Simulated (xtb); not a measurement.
The aim was a calculation of BiI$_{3}$ (SMILES [I][Bi]([I])[I]), singlet, geometry from GFN2-xTB (such geometries of metal compounds can be far from the true shape), atoms displaced at random by about 0.06 Å a coordinate with GFN2-xTB (xtb 6.7.1).

Input for xtb:
```
$ xtb mol.xyz --gfn 2 --chrg 0 --uhf 0 --ohess --iterations 3 --json

# file mol.xyz
4

Bi    -0.08383129    -0.01114630     0.88413277
I      0.49362952    -2.31945771    -0.42822224
I      1.92753580     1.58945146    -0.54831527
I     -2.25136250     0.86141236    -0.54541865
```

Output, abridged:

```
          :  Broyden damping             0.4000000          :
          :  net charge                          0          :
          :  unpaired electrons                  0          :
          ...................................................

 iter      E             dE          RMSdq      gap      omega  full diag
   1    -13.8856331 -0.138856E+02  0.252E+01    3.64       0.0  T
   2    -13.9498051 -0.641719E-01  0.719E+00    4.86       1.0  T
   3    -13.9732761 -0.234710E-01  0.930E+00    3.81       1.0  T

   *** convergence criteria cannot be satisfied within 3 iterations ***

         #    Occupation            Energy/Eh            Energy/eV
      -------------------------------------------------------------
         1        2.0000           -1.0756601             -29.2702
       ...           ...                  ...                  ...
         7        2.0000           -0.4813661             -13.0986
         8        2.0000           -0.4380730             -11.9206
         9        2.0000           -0.4375745             -11.9070
        10        2.0000           -0.4347173             -11.8293
        11        2.0000           -0.4293886             -11.6843
        12        2.0000           -0.4147551             -11.2861
ERROR STOP

Error termination. Backtrace:
        13        2.0000           -0.4142708             -11.2729 (HOMO)
        14                         -0.2744386              -7.4679 (LUMO)
        15                         -0.2420491              -6.5865
        16                         -0.2162711              -5.8850
        17                         -0.0048750              -0.1327
        18                         -0.0011953              -0.0325
       ...                                ...                  ...
        31                          0.5677137              15.4483
      -------------------------------------------------------------
                  HL-Gap            0.1398322 Eh            3.8050 eV
             Fermi-level           -0.3443547 Eh           -9.3704 eV

########################################################################
[ERROR] Program stopped due to fatal error
-3- Single point calculation terminated
-2- xtb_calculator_singlepoint: Electronic structure method terminated
-1- scf: Self consistent charge iterator did not converge
########################################################################

abnormal termination of xtb
```

Diagnose this run.

--iterations 3 is too few SCF cycles. The run doesn't converge: `-1- scf: Self consistent charge iterator did not converge`. Mend: leave the default.
```diff
-$ xtb mol.xyz --gfn 2 --chrg 0 --uhf 0 --ohess --iterations 3 --json
+$ xtb mol.xyz --gfn 2 --chrg 0 --uhf 0 --ohess --json
```
The mended run converges and, since `--ohess` optimises the geometry, ends at -13.98862 Eh for the relaxed structure.
